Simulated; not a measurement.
Reactions of `[CH3][Al]([F])[BH]O`.

Computed with an electronic-structure code on PBE0-D4/def2-TZVP structures; ΔE is electronic, products minus reactants. CCSD(T)/CBS is the MP2 limit (def2-TZVPP, def2-QZVPP) plus CCSD(T) − MP2 in def2-TZVPP, frozen cores. This one scheme is used for every species. DFT in def2-TZVPP. For Ge outer-core shells are correlated without core-valence functions, which leaves a few kJ/mol of doubt a bond. Scalar relativity is left out up to krypton. Each species was taken in one conformer, which may not be the lowest.

```
                                                                                   reaction  PBE-D4 (kJ/mol)  MP2/CBS(def2) (kJ/mol)  CCSD(T)/CBS(def2) (kJ/mol)
                                  `[CH3][Al]([F])[BH]O` + H₂S → `[CH3][Al]([F])[SH]` + `BO`             -147                    -168                        -157
                `[CH3][Al]([F])[BH]O` + `C[S][GeH3]` → `O[BH][GeH3]` + `C[S][Al]([CH3])[F]`              -89                     -98                         -95
                                  `[CH3][Al]([F])[BH]O` + H₂O → `[CH3][Al]([OH])[F]` + `BO`             -166                    -191                        -181
              `[CH3][Al]([F])[BH]O` + `[NH2][AlH][Cl]` → `C[NH][AlH][Cl]` + `O[BH][AlH][F]`               87                      94                          91
                       `[CH3][Al]([F])[BH]O` + `BOC(C)C` → `CC(C)[O][Al]([CH3])[F]` + `BBO`                7                      -7                          -3
                                `[CH3][Al]([F])[BH]O` + CH₃OH → `C[O][Al]([CH3])[F]` + `BO`             -163                    -189                        -179
            `[CH3][Al]([F])[BH]O` + `F[CH2][AlH2]` → `[CH3][Al]([F])[CH2]F` + `O[BH][AlH2]`               -3                      -1                          -2
            `[CH3][Al]([F])[BH]O` + `C[Si](O)(F)F` → `C[BH][Al]([CH3])[F]` + `O[Si](O)(F)F`               47                      34                          35
`[CH3][Al]([F])[BH]O` + `O[SiH2]N[SiH](O)Cl` → `[CH3][AlH][BH]O` + `O[Si@H](F)N[Si@H](O)Cl`               34                      36                          33
```

Largest T1 diagnostic: 0.014, for `O[BH][AlH][F]`.

Wall-clock times of runs on species here (3 to 17 atoms): PBE-D4/def2-TZVPP single point (26 runs), 0.2 to 17 s each on 2 to 4 threads, plus one NVIDIA H100 GPU for 3 of the runs; MP2/def2-QZVPP single point (22 runs), 3.4 to 37 s each on 2 to 4 threads, plus one NVIDIA H100 GPU for 3 of the runs; CCSD(T)/def2-TZVPP single point (26 runs), 0.3 s to 3.6 min each on 2 to 4 threads, plus one NVIDIA H100 GPU for 3 of the runs; PBE0-D4/def2-TZVP vibrational analysis (22 runs), 0.8 s to 4.2 min each on 2 to 4 threads. They ran on various AMD EPYC, Arm Neoverse and Intel Xeon processors (where recorded). Some hosts and some GPUs were shared, and the program was a development build.
